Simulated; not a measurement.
Reaction (redistribution): `C[B](C)[SnH3]` + `[CH3][AlH][CH]=O` → `[CH3][AlH][SnH3]` + `CB(C)C=O`

Computed with an electronic-structure code on PBE0-D4/def2-TZVP structures; ΔE is electronic, products minus reactants. CCSD(T)/CBS is the MP2 limit (def2-TZVPP, def2-QZVPP) plus CCSD(T) − MP2 in def2-TZVPP, frozen cores. Functionals use def2-TZVPP. B3LYP here is the variant with VWN-RPA as its local correlation; programs differ in this. def2 core potentials past Kr. For Sn outer-core shells are correlated without core-valence functions, which leaves a few kJ/mol of doubt a bond. One conformer a species, not always the lowest.

**Question.** Is it downhill or uphill in electronic energy at CCSD(T)/CBS, and by how much? (Estimate.)

**Answer.** The program gave: Downhill: ΔE = -16.6 kcal/mol.

**Question.** What do these levels give: r2SCAN-D4, PBE0-D4, ωB97X-V, PBE, B3LYP, HF/def2-TZVPP, SCS-MP2/def2-TZVPP, CCSD/def2-TZVPP, CCSD(T)/def2-TZVPP, SCS-MP2/def2-QZVPP, HF/CBS(def2), CCSD/CBS(def2)? (Best estimate.)

**Answer.** The program gave: r2SCAN-D4 -18.8, PBE0-D4 -18.9, ωB97X-V -17.5, PBE -18.7, B3LYP -18.3, HF/def2-TZVPP -19.7, SCS-MP2/def2-TZVPP -16.5, CCSD/def2-TZVPP -17.1, CCSD(T)/def2-TZVPP -16.7, SCS-MP2/def2-QZVPP -16.4, HF/CBS(def2) -19.5, CCSD/CBS(def2) -17.0 kcal/mol.

Largest T1 diagnostic among the species: 0.014.

In def2-TZVPP, CCSD(T) changes the Hartree–Fock value by +3.1 kcal/mol (the triples alone add +0.4 kcal/mol) and MP2 changes it by +3.2 kcal/mol.

Wall times of runs on species here (9 to 13 atoms): PBE0-D4/def2-TZVPP single point (4 runs), 2.6 to 8 s each; wB97X-V/def2-TZVPP single point (4 runs), 7.5 to 19 s each; PBE0-D4/def2-TZVP relaxation (4 runs), 24 s to 3.5 min each; CCSD(T)/def2-TZVPP single point (4 runs), 69 s to 3.5 min each. They ran on 2 to 4 threads of various Arm Neoverse and Intel Xeon processors. The hosts were shared, so the times are rough. The program was a development build.
